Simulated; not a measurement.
Program: an electronic-structure code.

Input:

```yaml
accuracy: low
crystal:
  lattice:
    - [6.98, 0.0, 0.0]
    - [0.0, 6.98, 0.0]
    - [0.0, 0.0, 6.98]
  atoms:
    - { symbol: Li, position: [0.07901648, -0.01959382, -0.1161431] }
    - { symbol: Li, position: [0.54546303, -0.14950057, -0.05523491] }
    - { symbol: Li, position: [-0.00782016, 0.58314835, 0.1188469] }
    - { symbol: Li, position: [0.05248226, 0.07967353, 0.54173635] }
    - { symbol: Li, position: [0.30285461, 0.21893802, 0.23192415] }
    - { symbol: Li, position: [0.41434805, 0.50883048, -0.0267222] }
    - { symbol: Li, position: [0.46533063, -0.04104531, 0.61256428] }
    - { symbol: Li, position: [0.66126619, 0.31838123, 0.23321544] }
    - { symbol: Li, position: [0.02343557, 0.40147999, 0.39883577] }
    - { symbol: Li, position: [0.24229738, 0.85969746, 0.29728474] }
    - { symbol: Li, position: [0.26782896, 0.26105399, 0.7766348] }
    - { symbol: Li, position: [0.45442749, 0.54860099, 0.41523628] }
    - { symbol: Li, position: [0.83434294, 0.8690493, 0.30866618] }
    - { symbol: Li, position: [0.77598319, 0.24032627, 0.8578488] }
    - { symbol: Li, position: [0.14301029, 0.68101006, 0.65824018] }
    - { symbol: Li, position: [0.70581388, 0.6667066, 0.71250625] }
    - { symbol: Cu, position: [0.00625297, 0.1383329, 0.1654265] }
basis:
  ecutwfc: 500.0
kpoints:
  mp_grid: { grid: [2, 2, 2] }
hamiltonian:
  xc: r2scan
  dispersion: d3bj
scf:
  occupations: { method: fermi_dirac, width: 0.1 }
  lower_state_search: "off"
  max_iter: 94
md:
  timestep: 4
  n_steps: 25
  ensemble: nvt_langevin
  temperature: 1680.0
  initial_velocities: maxwell_boltzmann
  seed: 125109
  friction: 0.01
  temperature_schedule: [{ n_steps: 500, end_temperature: 100.0 }]
```

Launched with:

```bash
$ dft run input.yaml --threads 2 --pin off --max-ram 5120MiB --backend cpu --events-out ev --progress --plain --runs-dir out
```

**Question.** Does this input run?

**Answer.** The program refused the input.

```
Error: invalid value for `md.temperature_schedule`: takes 500 steps (the sum of its n_steps), more than the run's md.n_steps: 25 — raise that, or shorten the schedule
```

Time and hardware: the r2SCAN-D3(BJ) dynamics run behind this (17 atoms in its input) lasted 0.11 s of wall time on 2 threads of Intel Xeon Platinum 8488C (Sapphire Rapids), with a peak memory of 0.15 GiB. The host was shared, so the time is rough. The program was a development build.
